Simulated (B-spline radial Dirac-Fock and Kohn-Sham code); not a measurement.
Photoemission from Fr at 4000 eV, detector at θ = 30°, φ = 0°

System: neutral francium, configuration 1s2 2s2 2p6 3s2 3p6 3d10 4s2 4p6 4d10 4f14 5s2 5p6 5d10 6s2 6p6 7s1. These are calculated numbers from an atomic code on a B-spline grid; the model is Dirac-Hartree-Slater photoionisation with a Latter tail; cross sections with all multipoles, angular parameters from the dipole term and its interference with E2. Thresholds are tabulated edges, those marked * orbital energies of the model. For linearly polarised light dσ/dΩ = σ/(4π) [1 + β P₂(cos θ) + (δ + γ cos²θ) sin θ cos φ], with θ from the polarisation vector and φ the angle between the beam and the projection of the electron momentum on the plane normal to the polarisation. The dipole factor is 1 + βP₂ and the non-dipole term is the rest of the bracket. Open shells are filled statistically over j.

Input of the calculation (task.json; shells as n, l, electrons):

```json
{"items": [{
  "Z": 87,
  "q": 0,
  "cfg": [[1, 0, 2], [2, 0, 2], [2, 1, 6], [3, 0, 2], [3, 1, 6], [3, 2, 10], [4, 0, 2], [4, 1, 6], [4, 2, 10], [4, 3, 14], [5, 0, 2], [5, 1, 6], [5, 2, 10], [6, 0, 2], [6, 1, 6], [7, 0, 1]],
  "A": 223,
  "rrms": 5.6951,
  "do": "xps",
  "hv": [68.3, 85.1, 101.0, 102.0, 184.0, 199.0, 214.0, 296.0, 300, 400, 505.0, 600, 1000, 1486.9, 1520.0, 1570.0, 1620.0, 2540.0, 2850.0, 4000, 4390.0, 6240.0, 7130.0, 8047.8, 9251.7, 9860.0, 10100.0, 11400.0, 11500.0, 13700.0],
  "edges": {"K": 101137.0, "L1": 18639.0, "L2": 17907.0, "L3": 15031.0, "M1": 4652.0, "M2": 4327.0, "M3": 3663.0, "M4": 3136.0, "M5": 3000.0, "N1": 1153.0, "N2": 980.0, "N3": 810.0, "N4": 603.0, "N5": 577.0, "N6": 268.0, "N7": 268.0, "O1": 234.0, "O2": 182.0, "O3": 140.0}
}]}
```

Command: `python xray2_run.py task.json out`

```csv
subshell,threshold (eV),σ (kb),β,γ,δ,dipole factor,non-dipole term,dσ/dΩ (kb/sr)
3p3/2,3663.0,74.9,0.85,0.34,0.148,1.531,+0.203,10.3
3d3/2,3136.0,122,0.83,-0.29,-0.002,1.519,-0.110,13.7
3d5/2,3000.0,168,0.99,-0.26,0.006,1.620,-0.096,20.4
4s,1153.0,7.11,1.84,0.43,-0.003,2.148,+0.159,1.30
4p1/2,980.0,8.89,1.67,0.08,-0.007,2.042,+0.028,1.46
4p3/2,810.0,19.8,1.67,-0.03,0.003,2.043,-0.011,3.20
4d3/2,603.0,20.5,1.38,0.14,0.045,1.864,+0.075,3.17
4d5/2,577.0,28.1,1.36,0.20,0.041,1.849,+0.097,4.35
4f5/2,268.0,8.36,1.03,0.76,0.174,1.646,+0.373,1.34
4f7/2,268.0,10.4,1.01,0.78,0.175,1.629,+0.382,1.67
5s,234.0,1.82,1.85,0.26,-0.003,2.156,+0.095,0.326
5p1/2,182.0,2.09,1.72,0.02,-0.009,2.075,+0.002,0.345
5p3/2,140.0,4.38,1.72,-0.05,0.004,2.076,-0.017,0.718
5d3/2,68.19*,3.30,1.43,0.21,0.044,1.895,+0.101,0.524
5d5/2,62.89*,4.44,1.38,0.27,0.041,1.865,+0.123,0.702
6s,32.16*,0.331,1.85,0.23,-0.003,2.158,+0.083,0.0589
6p1/2,18.81*,0.305,1.73,0.01,-0.009,2.080,-0.001,0.0504
6p3/2,13.66*,0.579,1.73,-0.05,0.004,2.082,-0.017,0.0951
7s,3.72*,0.0107,1.85,0.22,-0.003,2.158,+0.082,0.00191
```
